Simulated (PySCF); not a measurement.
Isomers of C6H5NP2.

All values: PBE0/pcSseg-1 (PySCF) at GFN2-xTB geometries, gas phase, one conformer each.

(1) Rank by HOMO energy, highest first.
A. `Cc1pccpc1C#N`
B. `Cc1pcpcc1C#N`
C. `Cc1pcc(C#N)cp1`

(2) Rank by the lowest IAO charge on any atom, highest value first.
A. `p1c(C#N)pcc(c1)C`
B. `CC1=PC=PC=C1C#N`
C. `C(#N)c1c(cpcp1)C`
D. `Cc1pccpc1C#N`

(3) Rank by the highest IAO charge on any atom, lowest value first.
A. `CC1=CP=C(C#N)P=C1`
B. `p1c(c(pcc1)C#N)C`
C. `CC1=PC=C(C#N)C=P1`

## Answers

(1) A (-7.51 eV), B (-7.68 eV), C (-7.89 eV).

(2) D (-0.427 e), A (-0.508 e), B (-0.620 e), C (-0.641 e).

(3) C (+0.412 e), B (+0.442 e), A (+0.472 e).

All values together:

| SMILES | μ (D) | HOMO (eV) | LUMO (eV) | lowest IAO charge (e) | highest IAO charge (e) | lowest Hirshfeld charge (e) | highest Hirshfeld charge (e) |
| --- | --- | --- | --- | --- | --- | --- | --- |
| Cc1pccpc1C#N | 3.98 | -7.51 | -3.02 | -0.427 (C) | +0.442 (P) | -0.209 (N) | +0.149 (P) |
| Cc1cpc(C#N)pc1 | 6.73 | -7.86 | -2.77 | -0.508 (C) | +0.472 (P) | -0.220 (N) | +0.156 (P) |
| Cc1cpcpc1C#N | 3.67 | -7.73 | -2.97 | -0.641 (C) | +0.476 (P) | -0.212 (N) | +0.156 (P) |
| Cc1pcc(C#N)cp1 | 3.91 | -7.89 | -2.64 | -0.419 (C) | +0.412 (P) | -0.211 (N) | +0.127 (P) |
| Cc1pcpcc1C#N | 2.60 | -7.68 | -2.65 | -0.620 (C) | +0.431 (P) | -0.206 (N) | +0.128 (P) |

Run times: 5 timed runs behind this (PBE0/pcSseg-1 NMR shielding; inputs of 14 atoms) took 32 s to 1.9 min of wall time each (median 76 s), on one thread of various Arm Neoverse and Intel Xeon processors (where recorded). Some hosts were shared with other jobs, which can slow a run.
